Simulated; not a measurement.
Geometry optimisation, DFT PBEsol, scalar-relativistic, plane waves, PAW.

Input file:

```yaml
crystal:
  lattice:
    - [6.87, 0.0, 0.0]
    - [3.435, 5.949595, 0.0]
    - [0.0, 0.0, 14.58843]
  atoms:
    - { symbol: Be, position: [0.0, 0.0, 0.0685475] }
    - { symbol: Be, position: [0.3333333, 0.0, 0.0685475] }
    - { symbol: Be, position: [0.6666667, 0.0, 0.0685475] }
    - { symbol: Be, position: [0.0, 0.3333333, 0.0685475] }
    - { symbol: Be, position: [0.3333333, 0.3333333, 0.0685475] }
    - { symbol: Be, position: [0.6666667, 0.3333333, 0.0685475] }
    - { symbol: Be, position: [0.0, 0.6666667, 0.0685475] }
    - { symbol: Be, position: [0.3333333, 0.6666667, 0.0685475] }
    - { symbol: Be, position: [0.6666667, 0.6666667, 0.0685475] }
    - { symbol: Be, position: [-0.1111111, 0.2222222, 0.1915364] }
    - { symbol: Be, position: [0.2222222, 0.2222222, 0.1915364] }
    - { symbol: Be, position: [0.5555556, 0.2222222, 0.1915364] }
    - { symbol: Be, position: [-0.1111111, 0.5555556, 0.1915364] }
    - { symbol: Be, position: [0.2222222, 0.5555556, 0.1915364] }
    - { symbol: Be, position: [0.5555556, 0.5555556, 0.1915364] }
    - { symbol: Be, position: [-0.1111111, 0.8888889, 0.1915364] }
    - { symbol: Be, position: [0.2222222, 0.8888889, 0.1915364] }
    - { symbol: Be, position: [0.5555556, 0.8888889, 0.1915364] }
    - { symbol: Be, position: [0.0, 0.0, 0.3145253] }
    - { symbol: Be, position: [0.3333333, 0.0, 0.3145253] }
    - { symbol: Be, position: [0.6666667, 0.0, 0.3145253] }
    - { symbol: Be, position: [0.0, 0.3333333, 0.3145253] }
    - { symbol: Be, position: [0.3333333, 0.3333333, 0.3145253] }
    - { symbol: Be, position: [0.6666667, 0.3333333, 0.3145253] }
    - { symbol: Be, position: [0.0, 0.6666667, 0.3145253] }
    - { symbol: Be, position: [0.3333333, 0.6666667, 0.3145253] }
    - { symbol: Be, position: [0.6666667, 0.6666667, 0.3145253] }
    - { symbol: S, position: [-0.005715, -0.0067253, 0.4557331] }
    - { symbol: H, position: [-0.2240481, 0.1391263, 0.4694426] }
    - { symbol: H, position: [-0.0316338, -0.1850613, 0.4694426] }
basis:
  ecutwfc: 420.0
kpoints:
  mp_grid: { grid: [2, 2, 1] }
hamiltonian:
  xc: pbesol
scf:
  occupations: { method: fermi_dirac, width: 0.05 }
  lower_state_search: "off"
relax:
  f_tol: 0.08
  max_steps: 25
  adjacent_minimum: "off"
  constraints: [{ sites: [0, 1, 2, 3, 4, 5, 6, 7, 8] }]
```

Run as:

```bash
$ dft run input.yaml --threads 1 --pin off --max-ram 3072MiB --backend cpu --events-out ev --progress --plain --runs-dir out
```

Where does it end, and by what steps?

The forces met the threshold. The threshold is loose, so the end isn't yet a minimum. Limits of this set-up: coarse k mesh, thin slab, slab without dipole correction, no dispersion correction for a molecule that may bind weakly. After 6 steps the energy has fallen by 0.830 eV; H30 moved furthest, 0.69 Å.

```csv
step,energy less start (eV),largest force component (eV/Å),accepted
0,0.0000,1.001,yes
1,-0.3424,0.463,yes
2,-0.5025,0.305,yes
3,-0.6597,0.407,yes
4,-0.7671,0.352,yes
5,-0.8134,0.166,yes
6,-0.8300,0.074,yes
```

```xyz
30
Lattice="6.8700 0.0000 0.0000 3.4350 5.9496 0.0000 0.0000 0.0000 14.5884" Properties=species:S:1:pos:R:3
Be 0.000 0.000 1.000
Be 2.290 0.000 1.000
Be 4.580 0.000 1.000
Be 1.145 1.983 1.000
Be 3.435 1.983 1.000
Be 5.725 1.983 1.000
Be 2.290 3.966 1.000
Be 4.580 3.966 1.000
Be 6.870 3.966 1.000
Be 0.000 1.490 2.850
Be 2.228 1.285 2.827
Be 4.643 1.288 2.818
Be 1.241 3.247 2.834
Be 3.439 3.379 2.822
Be 5.638 3.257 2.836
Be 2.143 5.206 2.863
Be 4.725 5.206 2.850
Be 6.867 5.397 2.831
Be -0.006 -0.002 5.063
Be 2.287 0.010 4.663
Be 4.564 0.016 4.644
Be 1.153 1.975 4.664
Be 3.434 1.983 4.672
Be 5.709 1.981 4.645
Be 2.299 3.950 4.646
Be 4.569 3.958 4.660
Be 6.872 3.967 4.640
S -0.051 -0.009 7.303
H -1.107 0.820 7.524
H -0.814 -1.110 7.533
```

Whether the end is a true minimum wasn't checked by a vibrational analysis.

Time of the run: 54 s on 1 thread of Arm Neoverse V1 (shared host), peak memory 0.73 GiB.
